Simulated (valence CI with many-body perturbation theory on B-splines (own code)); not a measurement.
## Pa57+: electric-dipole lines

Computed by configuration interaction combined with many-body perturbation theory (CI+MBPT): six valence electrons over a frozen Dirac-Fock core [Ar] 3d10, radial functions for each j: 9 s, 9 p, 8 d, 6 f, 3 g, 1 h, with the one-electron correlation potential Σ1 (screened to all orders), the two-electron term Σ2, the three-electron term Σ3, Breit, model QED; selected single and double excitations, second order for the rest, scaled by the run's own slope (own B-spline code, finite nucleus).

The last digits are not significant, and no measured levels were compared; by estimate large intervals hold to a few tenths of a per cent, small ones and those within an open d or f shell to about a per cent. Among the levels kept, up to 620 cm⁻¹ of a level comes from second order outside the variational space, and about a tenth of that is noise between levels of different J, which matters for small intervals.

Lines 51 to 100 of 157 in falling wavelength, among levels below 41.959 Ry, chosen from the strongest by gf and those to the six lowest levels. Wavelengths and rates use the calculated energies. Electric multipoles are in the length gauge with retardation, E1 and E2 with the static RPA response of the core. Weak lines are less certain than strong ones. Lines between different terms over intervals too small for the method are left out, as are lines whose strength nearly cancels.

Levels are named by their leading jj configuration (3d3/2^4 stands for four electrons in 3d with j = 3/2), which in mixed levels can hold well under half, so a name can repeat and another be missing. Letters in brackets count levels of one name in rising energy.

```tsv
λ vac (Å)	Upper	Lower	A (s⁻¹)	log gf	Branch %
85.19	(4s 4p1/2^2 4p3/2^3) J=2	(4s^2 4p1/2 4p3/2^3) J=2	2.06e+10	-0.95	1.2
84.59	(4s^2 4p1/2^2 4d3/2^2) J=0	(4s^2 4p1/2^2 4p3/2 4d5/2) J=1	3.59e+07	-4.41	0.0
81.94	(4s 4p1/2^2 4p3/2^3) J=2	(4s^2 4p1/2 4p3/2^3) J=1	2.64e+10	-0.88	1.6
80.94	(4s^2 4p1/2^2 4d3/2^2) J=2	(4s^2 4p1/2^2 4p3/2 4d5/2) J=2	3.34e+07	-3.78	0.0
76.34	(4s 4p1/2^2 4p3/2^3) J=1	(4s^2 4p1/2 4p3/2^3) J=2	6.59e+10	-0.76	2.1
73.72	(4s 4p1/2^2 4p3/2^3) J=1	(4s^2 4p1/2 4p3/2^3) J=1	1.39e+10	-1.47	0.4
60.81	(4s^2 4p1/2 4p3/2^2 4d3/2) J=2 [a]	(4s^2 4p1/2 4p3/2^3) J=2	6.99e+09	-1.71	39.5
60.77	(4s^2 4p1/2 4p3/2^2 4d3/2) J=1 [a]	(4s^2 4p1/2 4p3/2^3) J=2	2.40e+10	-1.40	8.1
60.56	(4s^2 4p1/2^2 4d3/2 4d5/2) J=3	(4s^2 4p1/2^2 4p3/2 4d5/2) J=3	7.78e+09	-1.52	1.6
60.53	(4s^2 4p1/2^2 4d3/2 4d5/2) J=2	(4s^2 4p1/2^2 4p3/2 4d5/2) J=1	1.07e+10	-1.53	1.8
59.53	(4s^2 4p1/2^2 4d3/2 4d5/2) J=1	(4s^2 4p1/2^2 4p3/2 4d5/2) J=1	7.56e+09	-1.92	1.0
59.51	(4s^2 4p1/2^2 4d3/2 4d5/2) J=4	(4s^2 4p1/2^2 4p3/2 4d5/2) J=3	4.54e+09	-1.66	1.7
59.35	(4s^2 4p1/2^2 4p3/2 4d3/2) J=1	(4s^2 4p1/2^2 4p3/2^2) J=0	1.67e+10	-1.58	26.7
59.28	(4s^2 4p1/2 4p3/2^2 4d3/2) J=3 [a]	(4s^2 4p1/2 4p3/2^3) J=2	8.53e+09	-1.50	10.1
59.14	(4s^2 4p1/2 4p3/2^2 4d3/2) J=2 [a]	(4s^2 4p1/2 4p3/2^3) J=1	1.98e+09	-2.28	11.2
59.10	(4s^2 4p1/2 4p3/2^2 4d3/2) J=1 [a]	(4s^2 4p1/2 4p3/2^3) J=1	6.92e+09	-1.96	2.3
58.98	(4s^2 4p1/2^2 4d3/2 4d5/2) J=2	(4s^2 4p1/2^2 4p3/2 4d5/2) J=3	1.48e+10	-1.41	2.5
58.85	(4s^2 4p1/2 4p3/2^2 4d3/2) J=0	(4s^2 4p1/2 4p3/2^3) J=1	5.04e+10	-1.58	99.6
57.79	(4s^2 4p1/2^2 4d3/2^2) J=2	(4s^2 4p1/2^2 4p3/2 4d3/2) J=3	2.22e+10	-1.26	28.5
57.66	(4s^2 4p1/2^2 4d3/2^2) J=2	(4s^2 4p1/2^2 4p3/2 4d3/2) J=1	2.69e+10	-1.17	34.7
57.45	(4s^2 4p1/2^2 4p3/2 4d3/2) J=2	(4s^2 4p1/2^2 4p3/2^2) J=2	2.67e+10	-1.18	100.0
56.76	(4s^2 4p1/2^2 4d3/2 4d5/2) J=3	(4s^2 4p1/2^2 4p3/2 4d5/2) J=2	1.96e+10	-1.18	4.1
56.33	(4s^2 4p1/2^2 4d3/2^2) J=2	(4s^2 4p1/2^2 4p3/2 4d3/2) J=2	2.84e+10	-1.17	36.5
56.13	(4s^2 4p1/2^2 4p3/2 4d3/2) J=1	(4s^2 4p1/2^2 4p3/2^2) J=2	4.59e+10	-1.19	73.3
56.01	(4s^2 4p1/2^2 4p3/2 4d3/2) J=3	(4s^2 4p1/2^2 4p3/2^2) J=2	5.41e+09	-1.75	100.0
55.87	(4s^2 4p1/2 4p3/2^2 4d3/2) J=2 [b]	(4s^2 4p1/2 4p3/2^3) J=2	7.87e+09	-1.73	2.3
55.36	(4s^2 4p1/2^2 4d3/2 4d5/2) J=3	(4s^2 4p1/2^2 4p3/2 4d5/2) J=4	1.67e+10	-1.27	3.5
55.36	(4s^2 4p1/2^2 4d3/2 4d5/2) J=2	(4s^2 4p1/2^2 4p3/2 4d5/2) J=2	6.12e+08	-2.85	0.1
54.52	(4s^2 4p1/2^2 4d3/2 4d5/2) J=1	(4s^2 4p1/2^2 4p3/2 4d5/2) J=2	3.20e+10	-1.37	4.4
54.49	(4s^2 4p1/2^2 4d3/2^2) J=0	(4s^2 4p1/2^2 4p3/2 4d3/2) J=1	1.01e+11	-1.35	100.0
54.48	(4s^2 4p1/2^2 4d3/2 4d5/2) J=4	(4s^2 4p1/2^2 4p3/2 4d5/2) J=4	4.47e+10	-0.75	17.1
54.45	(4s^2 4p1/2 4p3/2^2 4d3/2) J=2 [b]	(4s^2 4p1/2 4p3/2^3) J=1	1.70e+09	-2.42	0.5
54.02	(4s^2 4p1/2^2 4p3/2 4f5/2) J=2	(4s^2 4p1/2^2 4p3/2 4d5/2) J=1	2.21e+09	-2.32	0.3
53.85	(4s^2 4p1/2^2 4p3/2 4f5/2) J=3	(4s^2 4p1/2^2 4p3/2 4d5/2) J=3	1.07e+10	-1.49	1.5
53.45	(4s^2 4p1/2^2 4p3/2 4f5/2) J=1	(4s^2 4p1/2^2 4p3/2 4d5/2) J=1	7.33e+09	-2.03	1.3
53.19	(4s^2 4p1/2 4p3/2^2 4d3/2) J=3 [b]	(4s^2 4p1/2 4p3/2^3) J=2	1.66e+09	-2.31	0.0
52.78	(4s^2 4p1/2^2 4p3/2 4f5/2) J=2	(4s^2 4p1/2^2 4p3/2 4d5/2) J=3	8.99e+09	-1.73	1.4
52.73	(4s^2 4p1/2 4p3/2^2 4d3/2) J=2 [c]	(4s^2 4p1/2 4p3/2^3) J=2	1.19e+09	-2.60	0.0
52.27	(4s^2 4p1/2 4p3/2^2 4d3/2) J=1 [b]	(4s^2 4p1/2 4p3/2^3) J=2	1.07e+10	-1.88	0.1
51.59	(4s^2 4p1/2^2 4p3/2 4f5/2) J=4	(4s^2 4p1/2^2 4p3/2 4d5/2) J=3	6.99e+09	-1.60	0.7
51.47	(4s^2 4p1/2 4p3/2^2 4d3/2) J=2 [c]	(4s^2 4p1/2 4p3/2^3) J=1	7.65e+08	-2.82	0.0
51.03	(4s^2 4p1/2 4p3/2^2 4d3/2) J=1 [b]	(4s^2 4p1/2 4p3/2^3) J=1	4.30e+09	-2.30	0.1
50.82	(4s^2 4p1/2^2 4p3/2 4f5/2) J=3	(4s^2 4p1/2^2 4p3/2 4d5/2) J=2	1.57e+09	-2.37	0.2
50.27	(4s^2 4p1/2 4p3/2^2 4d3/2) J=1 [c]	(4s^2 4p1/2 4p3/2^3) J=2	8.98e+07	-3.99	0.0
49.87	(4s^2 4p1/2^2 4p3/2 4f5/2) J=2	(4s^2 4p1/2^2 4p3/2 4d5/2) J=2	5.95e+09	-1.96	0.9
49.70	(4s^2 4p1/2^2 4p3/2 4f5/2) J=3	(4s^2 4p1/2^2 4p3/2 4d5/2) J=4	2.06e+08	-3.27	0.0
49.38	(4s^2 4p1/2^2 4p3/2 4f5/2) J=1	(4s^2 4p1/2^2 4p3/2 4d5/2) J=2	6.45e+09	-2.15	1.1
49.12	(4s^2 4p1/2 4p3/2^2 4d3/2) J=1 [c]	(4s^2 4p1/2 4p3/2^3) J=1	1.78e+09	-2.71	0.0
49.12	(4s^2 4p1/2^2 4p3/2 4f7/2) J=3	(4s^2 4p1/2^2 4p3/2 4d5/2) J=3	4.92e+10	-0.90	13.0
49.03	(4s^2 4p1/2^2 4p3/2 4f7/2) J=4	(4s^2 4p1/2^2 4p3/2 4d5/2) J=3	2.40e+10	-1.11	4.8
```

Q: How does gf follow from A for the line at 76.34 Å?

A: gf = 1.4992 × (2J+1)_upper × A / σ², with σ = 1310000 cm⁻¹ and 2J+1 = 3: gf = 0.173.

The calculation behind this took 14 min (wall time) on one thread of Intel Xeon at 2.3 GHz. The host was shared, so the time is rough.
